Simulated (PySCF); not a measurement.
Species: `CCCC[N+](=O)[O-]`. The columns A, B, C and D hold Mulliken, IAO, Hirshfeld and ESP-fitted charges (e) of one PBE0/pcSseg-1 density (PySCF), in a shuffled order. Coordinates in Å (GFN2-xTB); the density's dipole moment is (-2.51, -0.13, -2.67) D.

```tsv
atom	x	y	z	A	B	C	D
C1	-1.679	0.525	0.585	-0.254	-0.291	-0.119	-0.424
C2	-0.839	-0.738	0.434	+0.122	-0.278	-0.068	-0.255
C3	0.065	-0.721	-0.800	-0.039	-0.267	-0.067	-0.258
C4	1.061	0.440	-0.805	-0.158	-0.017	-0.022	-0.207
N5	1.937	0.353	0.377	+0.719	+0.279	+0.249	+0.575
O6	1.913	1.274	1.156	-0.423	-0.313	-0.189	-0.383
O7	2.620	-0.637	0.485	-0.421	-0.315	-0.189	-0.390
H8	-2.215	0.742	-0.337	+0.061	+0.107	+0.038	+0.133
H9	-1.064	1.383	0.845	+0.068	+0.126	+0.036	+0.141
H10	-2.409	0.392	1.380	+0.068	+0.124	+0.046	+0.149
H11	-0.233	-0.879	1.332	+0.012	+0.136	+0.034	+0.138
H12	-1.502	-1.601	0.352	-0.010	+0.128	+0.044	+0.141
H13	0.627	-1.656	-0.844	+0.017	+0.145	+0.041	+0.155
H14	-0.546	-0.647	-1.701	+0.053	+0.131	+0.049	+0.144
H15	0.559	1.407	-0.778	+0.082	+0.145	+0.053	+0.167
H16	1.697	0.372	-1.691	+0.102	+0.159	+0.063	+0.175
```

Problem. Which column most likely holds the ESP-fitted charges?

Solution. A. Σ q r misses the density's dipole by 0.03 D (A), 0.72 D (D), 1.33 D (B), 1.34 D (C). Charges fitted to the outside potential are the only set here that is tied to the molecule's multipoles.

Problem. And the Hirshfeld charges?

Solution. C. The mean sizes are 0.082 e (C), 0.163 e (A), 0.185 e (B), 0.240 e (D), and Hirshfeld charges are commonly the smallest of these schemes.

As computed, A = ESP-fitted, B = Mulliken, C = Hirshfeld, D = IAO. Hydrogens on carbon: ESP-fitted -0.01 to +0.10, Mulliken +0.11 to +0.16, Hirshfeld +0.03 to +0.06, IAO +0.13 to +0.17 e.

The Hirshfeld scheme divides the density at each point in proportion to the densities of the neutral, spherically averaged free atoms. The Mulliken scheme gives each basis function's population to the atom it is centred on and halves the overlap population of two atoms between them.

Geometry: GFN2-xTB, one conformer, isolated molecule.

Conformer computed: `[CH3:1][CH2:2][CH2:3][CH2:4][N+:5](=[O:6])[O-:7]`: C1–C2–C3–C4 60°, C2–C3–C4–N5 60°, C3–C4–N5–O6 -119°.

Run time: the PBE0/pcSseg-1 NMR shielding run behind this (16 atoms in its input) needed 20 s (wall time) on one thread (processor not recorded).
